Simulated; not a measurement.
Species: Rb+. Configuration: [Ar] 3d9.75 4s2 4p6 4d0.25 (fractional occupations, a model configuration). All-electron calculation, scalar-relativistic Kohn-Sham, PBE, spin-polarised, spherical densities, point nucleus; open shells are filled with parallel spins first (spin-orbit coupling, left out, can overturn this in heavy ions). Program: a radial shooting solver on a logarithmic mesh with Libxc functionals.

Radial electron density D(r) = 4 pi r^2 rho(r):

| r (bohr) | D(r) (e/bohr) | spin D(r) |
|---|---|---|
| 0.001841 | 1.624 | -0.00000500 |
| 0.002476 | 2.740 | -0.00000843 |
| 0.003355 | 4.610 | -0.0000142 |
| 0.004547 | 7.578 | -0.0000233 |
| 0.006114 | 11.93 | -0.0000366 |
| 0.008286 | 18.25 | -0.0000561 |
| 0.01123 | 26.38 | -0.0000814 |
| 0.0151 | 35.14 | -0.000110 |
| 0.02046 | 42.81 | -0.000137 |
| 0.02773 | 46.17 | -0.000142 |
| 0.03758 | 43.76 | -0.0000278 |
| 0.05053 | 39.14 | 0.000667 |
| 0.06848 | 39.74 | 0.00400 |
| 0.09281 | 48.83 | 0.0167 |
| 0.1248 | 55.61 | 0.0539 |
| 0.1691 | 47.48 | 0.143 |
| 0.2292 | 33.41 | 0.295 |
| 0.3081 | 33.60 | 0.452 |
| 0.4176 | 39.15 | 0.496 |
| 0.566 | 29.12 | 0.361 |
| 0.7609 | 13.52 | 0.171 |
| 1.031 | 7.328 | 0.0565 |
| 1.398 | 6.536 | 0.0375 |
| 1.879 | 4.104 | 0.0582 |
| 2.547 | 1.383 | 0.0685 |
| 3.451 | 0.2680 | 0.0571 |
| 4.64 | 0.05115 | 0.0358 |
| 6.289 | 0.01469 | 0.0144 |
| 8.523 | 0.003074 | 0.00307 |
| 11.46 | 0.0002757 | 0.000276 |

D(r) has 3 maxima, at r = 0.0282, 0.126, 0.411 bohr, and minima at 0.0579, 0.263 bohr, inside which lie 2.05, 11.02 electrons.

Cost: the calculation behind this took 0.27 s on one thread of Arm Neoverse N1. The host was shared with other jobs, which can slow a run.
